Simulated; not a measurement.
Reactions of C5H10O, SMILES `CCC(=O)CC`.

Computed with an electronic-structure code on PBE0-D4/def2-TZVP structures; ΔE is electronic, products minus reactants. CCSD(T)/CBS adds triple-zeta CCSD(T) − MP2 to the extrapolated MP2 energy (def2 sets, frozen cores). This one scheme is used for every species, atoms too. DFT in def2-TZVPP. Open shells (•) are unrestricted, without spin–orbit coupling. Spin–orbit coupling would lower the free atoms: a little for C, O. Bonds to Br, Ga, Li are less sure, by a few kJ/mol each and by 10 to 20 or more in all where they break to atoms, as the def2 sets lack core-valence functions. Scalar relativity is left out up to krypton. Each species was taken in one conformer, which may not be the lowest.

| reaction | B2PLYP (kcal/mol) |
| --- | --- |
| `CCC(=O)CC` → `CC(C)=C(C)O` | 11.7 |
| `CCC(=O)CC` → `C=COCCC` | 23.3 |
| `CCC(=O)CC` + NH₃ → `CCC(N)=O` + `CC` | -11.3 |
| `CCC(=O)CC` + `[NH2][GaH2]` → `C[CH2][GaH][NH2]` + `CCC=O` | 3.2 |
| `CCC(=O)CC` + `[Li][SH]` → `[Li][S]C` + `CCC(C)=O` | 9.1 |
| `CCC(=O)CC` + `[OH][Al]([OH])[Br]` → `C[O][Al]([OH])[Br]` + `CCC(C)=O` | 13.3 |
| `CCC(=O)CC` + H₂ → `CCC=O` + `CC` | -8.1 |
| `CCC(=O)CC` + H₂ → `CCC(C)=O` + CH₄ | -17.6 |
| `CCC(=O)CC` + H₂O → `CCC(=O)O` + `CC` | -12.3 |
| `CCC(=O)CC` → 5 C• + 10 H• + O• | 1554.7 |

Question: Give the CCSD(T)/CBS values in the same order. (An estimate is asked.)

Answer: the program gave: 10.5, 23.2, -8.2, 2.4, 9.9, 15.0, -5.7, -15.8, -8.5, 1567.0 kcal/mol.

Largest T1 diagnostic: 0.014, for `[NH2][GaH2]`.

Wall-clock times of runs on species here (2 to 16 atoms): PBE0-D4/def2-TZVPP single point (18 runs), 0.05 to 9 s each on 2 to 4 threads, plus one NVIDIA H100 GPU for 3 of the runs; PBE0-D4/def2-TZVP vibrational analysis (17 runs), 0.15 s to 2.9 min each on 2 to 4 threads, plus one NVIDIA H100 GPU for 2 of the runs. They ran on various AMD EPYC, Arm Neoverse and Intel Xeon processors (where recorded). Some hosts and some GPUs were shared, and the program was a development build.
